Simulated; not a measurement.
The same ligand exchange along the group Cl, Br, I.

Program: an electronic-structure code. Geometries: PBE0-D4/def2-TZVP. ΔE: electronic, gas phase. CBS: MP2 limit from def2 TZ/QZ plus the TZ coupled-cluster correction, frozen cores. This one scheme is used for every species. Elements past krypton have def2 core potentials. For Br, I outer-core shells are correlated without core-valence functions, which leaves a few kJ/mol of doubt a bond. Scalar relativity is left out up to krypton. Each species was taken in one conformer, which may not be the lowest.

| reaction | CCSD(T)/CBS(def2) (eV) |
| --- | --- |
| `ClB1C[SiH2]1` + NH₃ → `NB1C[SiH2]1` + HCl | -0.42 |
| `BrB1C[SiH2]1` + NH₃ → `NB1C[SiH2]1` + HBr | ? |
| `IB1C[SiH2]1` + NH₃ → `NB1C[SiH2]1` + HI | -0.50 |

Task: Fill in the missing values. (Estimate.)

Result: the program gave: `BrB1C[SiH2]1` + NH₃ → `NB1C[SiH2]1` + HBr: -0.44 eV.

Largest T1 diagnostic: 0.013, for `ClB1C[SiH2]1`.

Wall-clock times of runs on species here: PBE0-D4/def2-TZVP vibrational analysis (8 runs), 1.5 s to 2.9 min each. They ran on 2 threads of various AMD EPYC and Arm Neoverse processors (where recorded). Some shared hosts; development build.
